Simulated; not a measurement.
Results of a calculation; reference values are marked as such.
Pb, configuration [Xe] 4f14 5d9.75 6s2 6p2 7s0.25 (fractional occupations, a model configuration).

Level of theory: scalar-relativistic Kohn-Sham, AM05, spin-polarised, spherical densities, point nucleus; open shells are filled with parallel spins first (spin-orbit coupling, left out, can overturn this in heavy ions) (a radial shooting solver on a logarithmic mesh with Libxc functionals).

Energy parts (hartree):
part                       energy
total                 -20870.9945
kinetic                23593.5105
electron-nucleus      -52121.6792
Hartree                 8032.7928
exchange-correlation    -375.6186

Orbitals (lengths in bohr, moments of r in powers of bohr; r(90%) holds 90 % of the orbital's charge):
\begin{tabular}{lrrrrr}
orbital & occ. & eigenvalue (hartree) & <r^4> & r(90%) & <r^2> \\ \hline
1s up & 1 & -3236.727 & 3.536e-07 & 0.0294 & 0.0003574 \\
1s down & 1 & -3236.726 & 3.536e-07 & 0.0294 & 0.0003574 \\
2s up & 1 & -579.0435 & 0.00005105 & 0.105 & 0.005423 \\
2s down & 1 & -579.0423 & 0.00005105 & 0.105 & 0.005423 \\
2p up & 3 & -496.7417 & 0.00004239 & 0.100 & 0.004620 \\
2p down & 3 & -496.7404 & 0.00004239 & 0.100 & 0.004620 \\
3s up & 1 & -139.0488 & 0.001833 & 0.256 & 0.03489 \\
3s down & 1 & -139.0479 & 0.001833 & 0.256 & 0.03489 \\
3p up & 3 & -115.4590 & 0.002046 & 0.264 & 0.03615 \\
3p down & 3 & -115.4580 & 0.002046 & 0.264 & 0.03615 \\
3d up & 5 & -91.40291 & 0.001570 & 0.248 & 0.02994 \\
3d down & 5 & -91.40176 & 0.001570 & 0.248 & 0.02994 \\
4s up & 1 & -31.51736 & 0.04005 & 0.551 & 0.1667 \\
4s down & 1 & -31.51578 & 0.04005 & 0.551 & 0.1667 \\
4p up & 3 & -23.78680 & 0.05389 & 0.594 & 0.1912 \\
4p down & 3 & -23.78516 & 0.05388 & 0.594 & 0.1912 \\
4d up & 5 & -14.84797 & 0.07243 & 0.642 & 0.2146 \\
4d down & 5 & -14.84606 & 0.07241 & 0.642 & 0.2145 \\
4f up & 7 & -4.97124 & 0.1190 & 0.721 & 0.2467 \\
4f down & 7 & -4.96893 & 0.1189 & 0.720 & 0.2466 \\
5s up & 1 & -5.38168 & 0.9542 & 1.21 & 0.8144 \\
5s down & 1 & -5.37478 & 0.9532 & 1.21 & 0.8141 \\
5p up & 3 & -3.23329 & 1.720 & 1.41 & 1.074 \\
5p down & 3 & -3.22564 & 1.712 & 1.41 & 1.073 \\
5d up & 5 & -0.85201 & 6.784 & 1.98 & 1.971 \\
5d down & 4.75 & -0.83857 & 6.457 & 1.95 & 1.936 \\
6s up & 1 & -0.50655 & 54.15 & 3.34 & 5.894 \\
6s down & 1 & -0.46344 & 52.45 & 3.31 & 5.764 \\
6p up & 2 & -0.17881 & 235.1 & 4.81 & 11.71 \\
6p down & 0 & -0.12910 & 317.0 & 5.16 & 13.01 \\
7s up & 0.25 & -0.03822 & 7773 & 11.6 & 68.33 \\
\end{tabular}

The highest occupied level is 7s up at -1.040 eV. The configuration is held as typed, so some empty levels lie below it. Spin moment in Bohr magnetons: 2.5. The density falls to 0.001 e/bohr^3 at r = 4.72 bohr.

Run time: the calculation behind this took 0.34 s (wall time) on one thread (processor not recorded).
